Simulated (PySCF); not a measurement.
Input for PySCF (vinyl radical, C2H3, with one C–H bond of the CH2 group stretched to 1.5 times its length):
```python
from pyscf import gto, scf, dft

mol = gto.Mole()
mol.atom = '''
    C     0.668013   -0.251064    0.020416
    C    -0.563309    0.124145   -0.015798
    H     1.642849    0.177137    0.037343
    H    -1.053272    1.690225   -0.053149
    H    -1.381118   -0.583818   -0.024351
'''
mol.basis = 'cc-pvdz'
mol.charge = 0
mol.spin = 1
mol.verbose = 4
mol.build()

mf = dft.UKS(mol)
mf.xc = 'b3lyp'
mf.kernel()
mo_i, mo_e, stable_i, stable_e = mf.stability(internal=True, external=False, return_status=True, nroots=6, tol=1e-6)
print('internally stable:', stable_i, ' externally stable:', stable_e)
if not stable_i:
    umf = mf.copy()
    umf.scf_summary = {}
    umf.kernel(umf.make_rdm1(mo_i, mf.mo_occ))
mf.analyze()
```

Problem. Predict the dipole moment from PySCF with B3LYP/cc-pVDZ.

Solution. 0.19 D

Problem. What is the computed <S^2> (B3LYP/cc-pVDZ)?

Solution. 0.787

Problem. Give the HOMO energy at the level B3LYP/cc-pVDZ.

Solution. -6.63 eV

Problem. What number of basis functions does B3LYP/cc-pVDZ give?

Solution. 43

Problem. Predict the nuclear repulsion energy from B3LYP/cc-pVDZ.

Solution. 27.4068 Eh

Problem. Give the total energy at the level B3LYP/cc-pVDZ.

Solution. -77.842163 Ha

These values belong to the state on which the SCF converged, which isn't shown to be the lowest.
